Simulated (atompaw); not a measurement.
Lr (Z = 103): PAW (atompaw) pseudisation with PBE, non-relativistic reference atom.

atompaw 4.2.0.5 input, output lines left out:

```
Lr 103
GGA-PBE loggrid 2001 logderivrange -5 5 251
7 7 6 5 0 0
7 1 0
6 2 1
0 0 0
c
c
c
c
c
v
v
c
c
c
c
v
v
c
c
c
v
c
c
2
2.85 2.25 2.30 1.95
n
n
y
2.75
n
bloechl sinc
bessel
```

Q: Does the generator finish with these settings?

A: Yes, a potential is produced.

Q: Estimate the cutoffs (Ry, on a coarse ladder) from which the occupation-weighted sum of valence levels, in a spherical-Bessel basis at the reference potential, stays within 10 and 1 mRy of its value at 400 Ry.

A: 18 Ry and 25 Ry.

Q: Does the potential have ghost states?

A: No extra level below or beside the all-electron valence levels (s, p, d, f tested).

Q: Is the overlap operator S = 1 + Σ q|β⟩⟨β| positive definite (Bessel basis up to 400 Ry)?

A: Yes: its lowest eigenvalue is 0.38 (s channel).

Run time: the atompaw run behind this took 2.7 s of wall time on one thread (processor not recorded).
